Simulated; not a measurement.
Computed with an electronic-structure code on PBE0-D4/def2-TZVP structures; ΔE is electronic, products minus reactants. CBS: MP2 limit from def2 TZ/QZ plus the TZ coupled-cluster correction, frozen cores. DFT in def2-TZVPP. B3LYP here is the variant with VWN-RPA as its local correlation; programs differ in this. For As outer-core shells are correlated without core-valence functions, which leaves a few kJ/mol of doubt a bond. Scalar relativity is left out up to krypton. Each species was taken in one conformer, which may not be the lowest.

Reaction (redistribution): `O[SiH2][AsH2]` + `CN([SiH3])[SiH2]O` → `CN([SiH2]O)[SiH2]O` + `[SiH3][AsH2]`

```json
{"level": "ωB97M-V", "ΔE (eV)": "-0.25"}
{"level": "B3LYP", "ΔE (eV)": "-0.21"}
```

(1) What does CCSD(T)/CBS give? (Estimate.)

Largest T1 diagnostic among the species: 0.011.

## Answers

(1) The calculation gave: -0.23 eV. The listed levels differ from it by -0.02, 0.02 eV.

In def2-TZVPP, CCSD(T) changes the Hartree–Fock value by −0.05 eV (the triples alone add −0.01 eV) and MP2 changes it by −0.03 eV. The D4 term adds −0.03 eV with B3LYP and −0.02 eV with PBE0; it sums over pairs of atoms, weighted by their polarisabilities, and B3LYP, whose exchange is more repulsive, gets the larger term.

CCSD(T)/CBS has its own doubt, a few kJ/mol and more with outer-core shells, so smaller differences from it don't rank the levels.

Wall-clock times of runs on species here (7 to 8 atoms): B97M-V/def2-TZVPP single point (2 runs), 3.6 to 6.5 s each; PBE0-D4/def2-TZVP vibrational analysis (2 runs), 34 to 95 s each. They ran on 2 to 4 threads of AMD EPYC 7B13 or Arm Neoverse V1. The hosts were shared with other jobs. The program was a development build.
